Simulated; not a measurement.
Problem. Spin polarisation of the 4d9 shell in the cadmium ion Cd3+. Start: [Kr] 4d(up 4.5, down 4.5); electrons of 4d are moved from spin down to spin up, other shells keep equal spins. Calculated with a radial shooting solver on a logarithmic mesh with Libxc functionals: scalar-relativistic Kohn-Sham, PBEsol, spin-polarised, spherical densities, point nucleus. Estimate the energy gained and the exchange splitting at a moment of 1 Bohr magnetons.

Solution. At moment 1 the spin-polarisation energy is -0.196 eV and the 4d exchange splitting 0.784 eV, that is 0.784 eV per Bohr magneton; E = -I m^2/4 would give I = 0.784 eV.

Two timed runs behind this needed 0.28 s of wall time each, on one thread (processor not recorded).
